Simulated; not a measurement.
Results of a calculation; reference values are marked as such.
Valence configurations of Es (all share [Rn]). Level of theory: scalar-relativistic Kohn-Sham, r2SCAN, spin-unpolarised, spherical densities, finite nucleus; meta-GGA in the generalised Kohn-Sham scheme; Fermi nuclear charge, rms radius 5.85 fm (estimated from 0.836 A^(1/3) + 0.57 fm) (a radial shooting solver on a logarithmic mesh with Libxc functionals). Energies are relative to 5f11 7s2; eigenvalues in eV.

| valence | E (eV) | e(5f) | e(6d) | e(7p) | e(7s) |
|---|---|---|---|---|---|
| 5f11 7s2 | 0.000 | -4.639 | - | - | -4.090 |
| 5f11 6d1 7s1 | 3.507 | -4.654 | -0.663 | - | -3.996 |
| 5f12 7s1 | 1.165 | -0.246 | - | - | -2.894 |
| 5f11 6d1 7p1 | 6.566 | -6.098 | -1.593 | -1.610 | - |
| 5f10 7s2 7p1 | 6.979 | -11.955 | - | -1.928 | -6.222 |
| 5f10 6d1 7s2 | 5.958 | -9.191 | -1.596 | - | -4.875 |
| 5f9 6d2 7s2 | 15.306 | -13.555 | -2.565 | - | -5.363 |
| 5f11 7s1 7p1 | 3.363 | -6.506 | - | -1.649 | -5.006 |
| 5f11 6d0.5 7s1.5 | 1.799 | -4.598 | -0.537 | - | -4.055 |
| 5f11.5 6d1 7p0.5 | 4.895 | -3.500 | -0.853 | -1.327 | - |

NIST lists [Rn] 5f11 7s2 as the ground configuration; this level of theory agrees among the configurations tried. The energies are those of spherical spin-averaged densities, not of single terms.

Time and hardware: 10 timed runs behind this took 0.22 to 0.65 s of wall time each (median 0.23 s), on one thread (processor not recorded).
